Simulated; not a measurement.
Species: Rh4+. Configuration: [Kr] 4d4.75 5p0.25 (fractional occupations, a model configuration).

Calculated with a radial shooting solver on a logarithmic mesh with Libxc functionals: Dirac Kohn-Sham, PBEsol, spin-unpolarised, spherical densities, finite nucleus; open shells fill j = l - 1/2 first; Fermi nuclear charge, rms radius 4.4945 fm.

Energy parts (hartree):
part                        energy
total                  -4778.48113
kinetic                 4981.62475
electron-nucleus      -11488.54996
Hartree                 1863.00321
exchange-correlation    -134.55913

Orbitals (lengths in bohr, moments of r in powers of bohr):
orbital	occ.	eigenvalue (hartree)	<1/r>
1s1/2	2	-847.7316	47.03
2s1/2	2	-124.6588	10.78
2p1/2	2	-115.5923	10.77
2p3/2	4	-110.2830	10.17
3s1/2	2	-23.95414	3.742
3p1/2	2	-20.40636	3.647
3p3/2	4	-19.49197	3.503
3d3/2	4	-13.20677	3.331
3d5/2	6	-13.02624	3.294
4s1/2	2	-5.01035	1.430
4p1/2	2	-3.91018	1.319
4p3/2	4	-3.75769	1.277
4d3/2	4	-2.06138	1.020
4d5/2	0.75	-2.04125	1.011
5p1/2	0.25	-1.22689	0.5098
5p3/2	0	-1.20072	0.4983

The highest occupied level is 5p1/2 at -33.385 eV. Summed over all electrons, <r^2> = 23.97 bohr^2, which gives a Langevin (diamagnetic) susceptibility term of -19 x 10^-6 cm^3/mol. The electron density at the nucleus is 1.208e+05 e/bohr^3.

Run time: the run behind this took 0.11 s of wall time on one thread (processor not recorded).
